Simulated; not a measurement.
Geometry optimisation, RHF/6-31G*.

Input:

```yaml
crystal:
  periodic: [false, false, false]
  atoms:
    - { symbol: Si, position_ang: [0.239394, 0.003854, -1.018236] }
    - { symbol: F, position_ang: [1.352303, 0.015372, 1.539193] }
    - { symbol: H, position_ang: [2.046445, 0.023781, 0.939335] }
    - { symbol: C, position_ang: [-0.977248, 1.45469, -0.715272] }
    - { symbol: H, position_ang: [-2.021711, 1.202475, -0.876886] }
    - { symbol: H, position_ang: [-0.874331, 1.74682, 0.331871] }
    - { symbol: H, position_ang: [-0.728572, 2.331018, -1.30689] }
    - { symbol: C, position_ang: [-0.933294, -1.472372, -0.717143] }
    - { symbol: H, position_ang: [-1.558456, -1.339546, 0.162876] }
    - { symbol: H, position_ang: [-1.60898, -1.546542, -1.572528] }
    - { symbol: H, position_ang: [-0.41105, -2.41965, -0.636719] }
basis:
  gaussian: { orbitals: "6-31G*" }
hamiltonian:
  xc: hf
relax:
  f_tol: 0.03
  max_steps: 50
```

Run as:

```bash
$ dft run input.yaml --threads 1 --pin off --max-ram 2048MiB --backend cpu --events-out ev --progress --plain --runs-dir out
```

Problem. Where does it end, and by what steps?

Solution. It converged. The force dipped under the threshold on the way, but the program's further checks kept it going. After 19 steps the energy has fallen by 0.042 eV; H6 moved furthest, 0.60 Å.

```csv
step,energy less start (eV),largest force component (eV/Å),accepted
0,0.0000,0.126,yes
1,0.0179,1.719,no
2,-0.0085,0.608,yes
3,-0.0149,0.428,yes
4,-0.0104,1.129,no
5,-0.0210,0.310,yes
6,-0.0279,0.256,yes
7,-0.0310,0.061,yes
8,-0.0301,0.699,no
9,-0.0332,0.201,yes
10,-0.0344,0.313,yes
11,-0.0363,0.085,yes
12,-0.0380,0.118,yes
13,-0.0386,0.205,yes
14,-0.0398,0.138,yes
15,-0.0406,0.067,yes
16,-0.0413,0.032,yes
17,-0.0417,0.024,yes
18,-0.0418,0.047,yes
19,-0.0420,0.023,yes
```

```xyz
11
Properties=species:S:1:pos:R:3
Si 0.190 -0.013 -1.180
F 1.250 0.068 1.177
H 2.143 0.071 0.975
C -0.964 1.445 -0.711
H -1.833 1.430 -1.373
H -1.342 1.370 0.306
H -0.486 2.413 -0.831
C -0.923 -1.473 -0.624
H -1.378 -1.321 0.351
H -1.739 -1.570 -1.344
H -0.394 -2.420 -0.616
```

Run time: 26 s on 1 thread of Arm Neoverse V2, on a shared host, peak memory 0.14 GiB.
